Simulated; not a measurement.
Exchange energies: the exact (Fock) value of the Kohn-Sham orbitals and density-functional approximations, in hartree. Species: No+ [Rn] 5f14 7s1; No [Rn] 5f14 7s2. Calculated with a radial shooting solver on a logarithmic mesh with Libxc functionals: non-relativistic Kohn-Sham, r2SCAN, spin-polarised, spherical densities, point nucleus; meta-GGA in the generalised Kohn-Sham scheme. Every spin shell is full or empty, so the densities are truly spherical. Functionals are evaluated on that one density, not self-consistently.

exact: No+ -511.714; No -511.803
LDA: No+ -494.47; No -494.56
B88: No+ -512.14; No -512.24
revPBE: No+ -510.54; No -510.64
RPBE: No+ -510.67; No -510.78
PW91: No+ -512.05; No -512.16
OPTX: No+ -523.03; No -523.12
WC: No+ -509.01; No -509.11
TPSS: No+ -509.39; No -509.49
revTPSS: No+ -507.34; No -507.43
SCAN: No+ -511.81; No -511.90

Run times: two timed runs behind this took 0.39 s of wall time each, on one thread (processor not recorded).
